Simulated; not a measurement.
Calculated with an electronic-structure code (gas phase, PBE0-D4/def2-TZVP geometries, no zero-point term in ΔE). CCSD(T)/CBS is the MP2 limit (def2-TZVPP, def2-QZVPP) plus CCSD(T) − MP2 in def2-TZVPP, frozen cores. def2 core potentials past Kr. For Sn, Ti outer-core shells are correlated without core-valence functions, which leaves a few kJ/mol of doubt a bond. Scalar relativity is left out up to krypton. Each species was taken in one conformer, which may not be the lowest.

`C[O][Ti]([OH])([F])[F]` + `C#[C][SnH3]` → `C#[C][Ti]([OH])([F])[F]` + `C[O][SnH3]`  (redistribution)

```tsv
species	MP2/def2-TZVPP energy (Eh)
`C[O][Ti]([OH])([F])[F]`	-1239.20991
`C#[C][SnH3]`	-291.99412
`C#[C][Ti]([OH])([F])[F]`	-1200.80398
`C[O][SnH3]`	-330.35159
```

**Question.** Work out ΔE.

**Answer.** ΔE = (-1200.80398) + (-330.35159) − (-1239.20991) − (-291.99412) = 0.04846 Eh = +30.4 kcal/mol. CCSD(T)/CBS gives +27.9 kcal/mol.

Largest T1 diagnostic among the species: 0.023, so the coupled-cluster value is less sure than usual.

From PBE to PBE0 (25 % exact exchange), in def2-TZVPP and without D4, ΔE moves by +1.1 kcal/mol.

Wall times of runs on species here: PBE0-D4/def2-TZVP vibrational analysis (3 runs), 55 s to 2.2 min each. They ran on 2 to 4 threads of Arm Neoverse V2 (where recorded). Some shared hosts; development build.
